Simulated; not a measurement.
The same molecule with X = F, Cl, Br, I. PBE0-D4/def2-TZVP geometries, multiplicity 1.

Elements past krypton have def2 core potentials. Scalar relativity is left out up to krypton. Spin–orbit coupling is left out; it splits and shifts lone-pair levels of the heavy atoms by tenths of an eV.

| X | molecule | mean X–Sn bond length / Å | HOMO energy (ωB97M-V/def2-TZVPP) / eV | HOMO–LUMO gap (ωB97M-V/def2-TZVPP) / eV | LUMO energy (B3LYP/def2-TZVPP) / eV |
| --- | --- | --- | --- | --- | --- |
| Cl | `[CH3][Sn]([CH3])([CH3])[Cl]` | 2.359 | -10.08 | 11.83 | -0.14 |
| Br | `[CH3][Sn]([CH3])([CH3])[Br]` | 2.510 | -9.80 | 11.52 | -0.34 |
| I | `[CH3][Sn]([CH3])([CH3])[I]` | 2.712 | -9.23 | 10.58 | -0.72 |

(1) Give the row for X = F, `[CH3][Sn]([CH3])([CH3])[F]`. (Estimate.)

## Answers

(1) The calculation gave: 
| X | molecule | mean X–Sn bond length / Å | HOMO energy (ωB97M-V/def2-TZVPP) / eV | HOMO–LUMO gap (ωB97M-V/def2-TZVPP) / eV | LUMO energy (B3LYP/def2-TZVPP) / eV |
| --- | --- | --- | --- | --- | --- |
| F | `[CH3][Sn]([CH3])([CH3])[F]` | 1.942 | -10.28 | 12.01 | -0.09 |

From F to I the mean X–Sn bond length rises at each step, by 0.770 Å in all; the HOMO energy (ωB97M-V/def2-TZVPP) rises at each step, by 1.05 eV in all; the HOMO–LUMO gap (ωB97M-V/def2-TZVPP) falls at each step, by 1.43 eV in all; the LUMO energy (B3LYP/def2-TZVPP) falls at each step, by 0.63 eV in all. Bonds lengthen as the atom grows down the group.

Positive LUMOs are unbound, so they and the gaps depend on the basis.

B3LYP here is the variant with VWN-RPA as its local correlation; programs differ in this.

Wall-clock times of runs on species here (14 atoms): PBE0-D4/def2-TZVPP single point (4 runs), 3.6 to 14 s each on 2 to 4 threads, plus one NVIDIA H100 GPU for 3 of the runs; PBE0-D4/def2-TZVP vibrational analysis (4 runs), 2.7 to 4.2 min each on 2 to 4 threads, plus one NVIDIA H100 GPU for 3 of the runs. They ran on AMD EPYC 7R13 or Arm Neoverse V2. The hosts and some GPUs were shared, and the program was a development build.
